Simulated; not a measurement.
Calculated with an electronic-structure code (gas phase, PBE0-D4/def2-TZVP geometries, no zero-point term in ΔE). CCSD(T)/CBS adds triple-zeta CCSD(T) − MP2 to the extrapolated MP2 energy (def2 sets, frozen cores). This one scheme is used for every species. Functionals use def2-TZVPP. def2 core potentials past Kr. For Sn outer-core shells are correlated without core-valence functions, which leaves a few kJ/mol of doubt a bond. Each species was taken in one conformer, which may not be the lowest.

`[Cl][SnH3]` + `OC(F)(F)F` → `FC(F)(F)[O][SnH3]` + HCl  (ligand exchange at the Sn–Cl bond)

| level | ΔE (eV) |
| --- | --- |
| revPBE-D4 | 0.51 |
| HF/def2-TZVPP | 0.65 |

Task: What does CCSD(T)/CBS give? (Estimate.)

Result: the program gave: +0.49 eV. The listed levels differ from it by 0.02, 0.16 eV.

Largest T1 diagnostic among the species: 0.013.

From r2SCAN to r2SCAN0 (25 % exact exchange), in def2-TZVPP and without D4, ΔE moves by +0.05 eV. The D4 term adds −0.05 eV with B3LYP and −0.03 eV with PBE0; it sums over pairs of atoms, weighted by their polarisabilities, and B3LYP, whose exchange is more repulsive, gets the larger term.

B3LYP here is the variant with VWN-RPA as its local correlation; programs differ in this.

CCSD(T)/CBS has its own doubt, a few kJ/mol and more with outer-core shells, so smaller differences from it don't rank the levels.

Wall times of runs on species here (2 to 9 atoms): revPBE-D4/def2-TZVPP single point (4 runs), 0.2 to 2.2 s each; PBE0-D4/def2-TZVPP single point (4 runs), 0.2 to 3.5 s each; PBE0-D4/def2-TZVP relaxation (4 runs), 0.65 to 47 s each; PBE0-D4/def2-TZVP vibrational analysis (4 runs), 1.5 s to 2.8 min each. They ran on 2 to 4 threads of Arm Neoverse V1 (where recorded). Some hosts were shared, and the program was a development build.
